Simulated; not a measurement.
Species: Th XXVIII. Configuration: [Kr] 4d10 4f14 5s2 5p1. Method: scalar-relativistic Kohn-Sham, PBEsol, spin-polarised, spherical densities, finite nucleus; open shells are filled with parallel spins first (spin-orbit coupling, left out, can overturn this in heavy ions); Fermi nuclear charge, rms radius 5.7848 fm; computed with a radial shooting solver on a logarithmic mesh with Libxc functionals.

Normalised radial functions P(r) = r R(r), r in bohr:

r,4f up,4f down,5p down
0.001585,0.0000,0.0000,0.0117
0.002346,0.0000,0.0000,0.0218
0.0035,0.0000,0.0000,0.0409
0.005179,0.0000,0.0000,0.0744
0.007665,0.0001,0.0001,0.1313
0.01134,0.0005,0.0005,0.2196
0.01679,0.0022,0.0022,0.3361
0.02504,0.0086,0.0087,0.4419
0.03706,0.0314,0.0314,0.4227
0.05485,0.1031,0.1032,0.1358
0.08118,0.2951,0.2954,-0.3838
0.1201,0.6995,0.7002,-0.6184
0.1778,1.2916,1.2928,0.0425
0.2652,1.7346,1.7359,0.8866
0.3925,1.5449,1.5455,0.1784
0.5809,0.8305,0.8286,-1.2900
0.8597,0.2185,0.2165,-1.1780
1.272,0.0192,0.0190,-0.2735
1.898,0.0003,0.0003,-0.0112

4f up: eigenvalue -1004.4 eV, 0 radial nodes, <r> = 0.357 bohr, 90 % of the charge inside 0.549 bohr. 4f down: eigenvalue -1003.9 eV, 0 radial nodes, <r> = 0.357 bohr, 90 % of the charge inside 0.548 bohr. 5p down (empty): eigenvalue -790.87 eV, 3 radial nodes at r = 0.0613, 0.175, 0.410 bohr, <r> = 0.696 bohr, 90 % of the charge inside 0.974 bohr.

Run time: the calculation behind this needed 0.23 s of wall time on one thread (processor not recorded).
